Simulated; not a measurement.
Results of a calculation; reference values are marked as such.
Species: Cl4+. Configuration: [Ne] 3s2 3p1. Level of theory: scalar-relativistic Kohn-Sham, LDA (Slater exchange, Perdew-Zunger correlation), spin-polarised, spherical densities, point nucleus; open shells are filled with parallel spins first (a radial shooting solver on a logarithmic mesh with Libxc functionals).

Normalised radial functions P(r) = r R(r), r in bohr:

```
   r/bohr * 2p up (the largest magnitude, 1.51, reaches the edge; | marks zero)
 0.007543 *
 0.009589 |*
  0.01209 |*
  0.01525 |*
  0.01939 | *
  0.02445 |  *
  0.03083 |   *
   0.0392 |     *
  0.04943 |        *
  0.06234 |            *
  0.07925 |                  *
  0.09995 |                         *
    0.126 |                                *
   0.1602 |                                         *
   0.2021 |                                                *
   0.2548 |                                                     *
    0.324 |                                                      *
   0.4086 |                                                  *
   0.5152 |                                         *
    0.655 |                             *
    0.826 |                 *
    1.042 |        *
    1.324 |  *
     1.67 |*
    2.106 *
    2.677 *
    3.377 *
    4.258 *
```

2p up: eigenvalue -255.74 eV, 0 radial nodes, <r> = 0.405 bohr, 90 % of the charge inside 0.673 bohr.

Timing: the calculation behind this took 0.16 s (wall time) on one thread (processor not recorded).
